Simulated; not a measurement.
Reactions of Cl2H3SbSi, SMILES `[SiH3][Sb]([Cl])[Cl]`.

Program: an electronic-structure code. Geometries: PBE0-D4/def2-TZVP. ΔE: electronic, gas phase. CCSD(T)/CBS is the MP2 limit (def2-TZVPP, def2-QZVPP) plus CCSD(T) − MP2 in def2-TZVPP, frozen cores. This one scheme is used for every species, atoms too. Functionals use def2-TZVPP. Open shells (•) are unrestricted, without spin–orbit coupling. Spin–orbit coupling would lower the free atoms: a little for Cl, Si. def2 core potentials past Kr. Bonds to Br, Sb are less sure, by a few kJ/mol each and by 10 to 20 or more in all where they break to atoms, as the def2 sets lack core-valence functions. Scalar relativity is left out up to krypton. Each species was taken in one conformer, which may not be the lowest. Close contacts that the SMILES don't draw, and that count in the energies: Cl···B 2.08 Å in `BC(C)(F)Cl`.

| reaction | CCSD(T)/CBS(def2) (kJ/mol) |
| --- | --- |
| `[SiH3][Sb]([Cl])[Cl]` + H–F → `[F][Sb]([Cl])[Cl]` + SiH₄ | ? |
| `[SiH3][Sb]([Cl])[Cl]` → 2 Cl• + 3 H• + Sb• + Si• | 1828 |
| `[SiH3][Sb]([Cl])[Cl]` + H₂ → `[SiH3][SbH][Cl]` + HCl | 57 |
| `[SiH3][Sb]([Cl])[Cl]` + SiH₄ → `[SiH3][Sb]([SiH3])[Cl]` + HCl | 34 |
| `[SiH3][Sb]([Cl])[Cl]` + CH₃OH → `C[O][Sb]([Cl])[Cl]` + SiH₄ | ? |
| `[SiH3][Sb]([Cl])[Cl]` + `BC(C)(F)[SiH3]` → `[SiH3][Sb]([SiH3])[Cl]` + `BC(C)(F)Cl` | 53 |
| `[SiH3][Sb]([Cl])[Cl]` + `CO[SiH](N)Br` → `C[O][Sb]([Cl])[Cl]` + `N[SiH]([SiH3])Br` | 86 |
| `[SiH3][Sb]([Cl])[Cl]` + ethanol → `CC[O][Sb]([SiH3])[Cl]` + HCl | ? |
| `[SiH3][Sb]([Cl])[Cl]` + H–F → `[F][Sb]([SiH3])[Cl]` + HCl | 36 |
| `[SiH3][Sb]([Cl])[Cl]` → `[Cl][Sb][Cl]`• + `[SiH3]`• | 242 |

Problem. Fill in the missing values. (Estimate.)

Solution. The program gave: `[SiH3][Sb]([Cl])[Cl]` + H–F → `[F][Sb]([Cl])[Cl]` + SiH₄: -36.2 kJ/mol; `[SiH3][Sb]([Cl])[Cl]` + CH₃OH → `C[O][Sb]([Cl])[Cl]` + SiH₄: -26.7 kJ/mol; `[SiH3][Sb]([Cl])[Cl]` + ethanol → `CC[O][Sb]([SiH3])[Cl]` + HCl: +50.1 kJ/mol.

Largest T1 diagnostic: 0.015, for `[SiH3]`•.

Wall-clock times of runs on species here (2 to 14 atoms): PBE0-D4/def2-TZVPP single point (19 runs), 0.05 to 7.5 s each on 2 to 4 threads, plus one NVIDIA H100 GPU for one of the runs; PBE0-D4/def2-TZVP vibrational analysis (18 runs), 0.15 s to 7 min each on 2 to 4 threads, plus one NVIDIA H100 GPU for one of the runs. They ran on various AMD EPYC, Arm Neoverse and Intel Xeon processors (where recorded). Some hosts and some GPUs were shared, so the times are rough. The program was a development build.
